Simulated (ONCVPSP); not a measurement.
Building the ONCV potential for Cu (Z = 29) (Wu-Cohen, scalar-relativistic).

| Item | Value |
| --- | --- |
| Element | copper (Cu) |
| Generator | ONCVPSP 4.0.1 |
| Type | optimised norm-conserving Vanderbilt (ONCV) |
| Functional | Wu-Cohen |
| Relativity | scalar-relativistic |
| Frozen core | [Ar] |
| Valence charge | 11 |
| Reference configuration | 3d10 4s0.5 (charge +0.5) |
| Partial waves | 4s: rc 1.80 bohr, ncon 3, nbas 8, qcut 3 1/bohr, 2 projectors, debl 2.2 Ha; p scattering state at 0.31 Ha: rc 1.50 bohr, ncon 3, nbas 6, qcut 6.2 1/bohr, 2 projectors, debl 1.5 Ha; 3d: rc 1.30 bohr, ncon 4, nbas 9, qcut 9.7 1/bohr, 2 projectors, debl 1.9 Ha |
| Local potential | polynomial inside 1.05 bohr (lpopt 5, dvloc0 0 Ha) |
| Core correction | Teter function, fcfact 3, rcfact 1.75 |

All-electron outer shells of the reference configuration (Wu-Cohen, scalar-relativistic, ld1.x):

| shell | level (eV) | outermost node (bohr) | outermost maximum (bohr) |
| --- | --- | --- | --- |
| 3p | -76.15 | 0.26 | 0.62 |
| 3d | -9.16 | – | 0.60 |
| 4s | -8.05 | 0.89 | 2.19 |

Results:

```
Cutoffs needed             : 48 Ha and 168 Ha (the cutoffs (Ha) at which the residual kinetic energy of the hardest occupied pseudo-wave falls to 1 and 0.1 mHa per electron)
Ghost test                 : ghosts flagged at negative energy: p at -66.6 eV, s at -2.10 eV; no localised positive-energy state flagged; a true bound ghost makes a file unfit for plane-wave use
Configuration tests        : 1 of 4 tests not solved or not reliable
rms error of d²Exc/dni dnj : 7.30 mHa without and 0.45 mHa with the model core
```

Generation and tests took about 3.6 s on one core of a shared server CPU.
